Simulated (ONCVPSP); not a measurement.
# Po, ONCV: configuration errors across variants

- Element: polonium (Po)
- Generator: ONCVPSP 4.0.1
- Type: optimised norm-conserving Vanderbilt (ONCV)
- Functional: PBE
- Relativity: fully relativistic
- Frozen core: [Xe] 4f14
- Valence charge: 16
- Reference configuration: 5d10 6s2 6p4
- Partial waves: 6s: rc 1.90 bohr, ncon 4, nbas 8, qcut 3.3 1/bohr, local; 6p: rc 2.40 bohr, ncon 3, nbas 6, qcut 3.2 1/bohr, 3 projectors, debl 3.9 Ha; 5d: rc 1.90 bohr, ncon 4, nbas 8, qcut 8.9 1/bohr, 3 projectors, debl 0.4 Ha
- Local potential: the s channel
- Core correction: Teter function, fcfact 3.75, rcfact 1.2

Open shells are filled in proportion to 2j + 1.

In the d channel the program set the typed energies aside and used -1.163, 0.250, 0.650 Ha (j = l + 1/2; the other j can differ).

All-electron excitation energies from the reference (eV): (1) 5d10 6s2 6p3 9.387; (2) 5d10 6s2 6p2 26.584; (3) 5d10 6s2 6p1 52.333; (4) 5d9 6s2 6p5 28.954.

Errors AE − PS in meV (a dash: test not solved or not reliable):

```tsv
change	(1)	(2)	(3)	(4)	bound ghosts	GHOST(+) flags above zero
base	+0.3	-1.8	-8.8	-101	none	none
core correction Teter function, fcfact 3.75, rcfact 1.14	+0.4	-1.7	-8.5	-97	none	none
core correction Teter function, fcfact 3.75, rcfact 1.28	+0.3	-2.0	-9.7	-107	none	none
core correction Teter function, fcfact 3.75, rcfact 1.52	+0.1	-4.6	-23	-124	none	none
core correction Teter function, fcfact 3.75, rcfact 1.7	-1.2	-16	-72	-135	none	none
core correction Teter function, fcfact 3.75, rcfact 1.8	-3.2	-31	-131	-142	none	none
core correction Teter function, fcfact 3.75, rcfact 2	-13	-94	-346	-158	none	none
```

(1) Give the same row for: core correction Teter function, fcfact 3.75, rcfact 1.04.

Answers

(1) +0.4, -1.7, -8.2, -92; bound ghosts: none; GHOST(+) flags above zero: none.

Timing: 8 timed runs behind this needed 9.6 to 10 s of wall time each (median 9.7 s), on one thread (processor not recorded).
